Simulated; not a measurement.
Reactions of C$_{2}$H$_{6}$Zn (`C[CH2][ZnH]`).

Calculated with an electronic-structure code (gas phase, PBE0-D4/def2-TZVP geometries, no zero-point term in ΔE). CCSD(T)/CBS adds triple-zeta CCSD(T) − MP2 to the extrapolated MP2 energy (def2 sets, frozen cores). This one scheme is used for every species. DFT in def2-TZVPP. Scalar relativity is left out up to krypton. Each species was taken in one conformer, which may not be the lowest.

```json
{"reaction": "`C[CH2][ZnH]` + `O=C1CCCN1` → N-methylpyrrolidone + `[CH3][ZnH]`", "ωB97X-V (kcal/mol)": "-2.9", "B97M-V (kcal/mol)": "-3.0"}
{"reaction": "`C[CH2][ZnH]` + CH₃OH → `C[O][ZnH]` + ethane", "ωB97X-V (kcal/mol)": "-18.3", "B97M-V (kcal/mol)": "-19.1"}
{"reaction": "`C[CH2][ZnH]` + H₂ → `[ZnH2]` + ethane", "ωB97X-V (kcal/mol)": "-13.4", "B97M-V (kcal/mol)": "-16.0"}
{"reaction": "`C[CH2][ZnH]` + `C[SiH2]O` → `C[SiH2][O][ZnH]` + ethane", "ωB97X-V (kcal/mol)": "-26.7", "B97M-V (kcal/mol)": "-27.5"}
{"reaction": "`C[CH2][ZnH]` + H–F → `F[CH2][ZnH]` + CH₄", "ωB97X-V (kcal/mol)": "9.1", "B97M-V (kcal/mol)": "8.3"}
```

**Question.** Give the CCSD(T)/CBS values in the same order. (An estimate is asked.)

**Answer.** The program gave: -2.6, -17.8, -11.3, -26.8, 13.0 kcal/mol.

Largest T1 diagnostic: 0.017, for `C[O][ZnH]`.

Wall-clock times of runs on species here: PBE0-D4/def2-TZVP vibrational analysis (14 runs), 0.15 s to 3.6 min each. They ran on 2 to 4 threads of various AMD EPYC, Arm Neoverse and Intel Xeon processors (where recorded), plus one NVIDIA H100 GPU for 2 of the runs. Some shared hosts and GPUs; development build.
